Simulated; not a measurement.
Question: The mean radii <r> (bohr) of the occupied orbitals of an atom or ion are listed with their occupations. Method: scalar-relativistic Kohn-Sham, LB94 model potential, spin-polarised, spherical densities, finite nucleus; Fermi nuclear charge, rms radius of each element as measured or else 0.836 A^(1/3) + 0.57 fm; computed with a radial shooting solver on a logarithmic mesh with Libxc functionals.

orbital  occ.      <r>
1s up       1  0.01179
1s down     1  0.01179
2s up       1  0.04942
2s down     1  0.04942
2p up       3  0.04743
2p down     3  0.04743
3s up       1   0.1279
3s down     1   0.1279
3p up       3   0.1344
3p down     3   0.1344
3d up       5   0.1229
3d down     5   0.1229
4s up       1   0.2748
4s down     1   0.2748
4p up       3   0.3002
4p down     3   0.3002
4d up       5   0.3099
4d down     5   0.3099
4f up       7   0.2988
4f down     7   0.2988
5s up       1   0.5540
5s down     1   0.5539
5p up       3   0.6312
5p down     3   0.6310
5d up       5   0.7292
5d down     5   0.7287
6s up       1    1.221
6s down     1    1.223
6p up       3    1.564
6p down     3    1.579
5f up       7    1.068
5f down     6    1.077
7s up       1    3.223

Name the element and its charge. Open shells, if any, are filled with parallel spins first.

Answer: Z = 101, mendelevium, charge +1: Md+ in [Rn] 5f13 7s1. The 1s radius gives Z: for a bare nucleus <r> = (2 gamma + 1)/(2Z) with gamma = sqrt(1 - (Z/c)^2), 0.01164 bohr for Z = 101, and screening makes it slightly larger (0.01179 here). The occupations add up to 100, and the charge is Z minus that.

Run time: the calculation behind this took 0.36 s on one thread (processor not recorded).
